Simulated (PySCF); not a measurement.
Mapped SMILES: `[CH2:1]=[CH:2][CH2:3][Se:4][CH2:5][CH3:6]`; H(Xn) means a hydrogen on atom n. Ha(C1) is cis to C3; Hb(C1) is trans to C3.

Geometry: PBE0-D3(BJ)/def2-SVP; GIAO shifts from PySCF, gas phase, non-relativistic, averaged over equivalent atoms.

At PBE0/pcSseg-1 (176 basis functions, 26 s wall time on 1 thread of an Arm Neoverse V1, shared host):
```
 atoms  δ (ppm)
    C2    147.1
    C1    122.9
    C3     41.4
    C5     32.3
    C6     22.8
   Se4    303.0
 H(C2)     6.23
Ha(C1)     5.37
Hb(C1)     5.29
 H(C3)     2.93
 H(C5)     2.36
 H(C6)     1.40
```

References, each an isolated molecule treated in the same way: ¹³C (σref 184.41), ¹H (σref 31.27) against TMS; ⁷⁷Se (σref 1769.71) vs Me2Se.

Question: Estimate the result of repeating the calculation with mPW1PW91/pcSseg-1.

Answer: 
```csv
atoms,δ at mPW1PW91/pcSseg-1,change
C2,146.9,-0.2
C1,122.8,-0.1
C3,41.3,-0.1
C5,32.4,+0.1
C6,22.9,+0.1
Se4,301.7,-1.3
H(C2),6.20,-0.03
Ha(C1),5.35,-0.02
Hb(C1),5.28,-0.01
H(C3),2.92,-0.01
H(C5),2.35,-0.01
H(C6),1.40,+0.00
```

Shifts are taken against calculated references (same method and geometry level): TMS for ¹³C (σ = 183.54 ppm), ¹H (σ = 31.32 ppm); ⁷⁷Se (σ = 1759.66 ppm) vs Me2Se.

The largest change is at Se4 (selenium bonded to 2 C). Cost: 176 basis functions, 21 s wall time on 1 thread of an Arm Neoverse V1, shared host. The order of the carbon signals is the same at both levels.

Relativistic effects, spin–orbit coupling among them, are left out; they matter for Se and for the light atoms bonded to it.
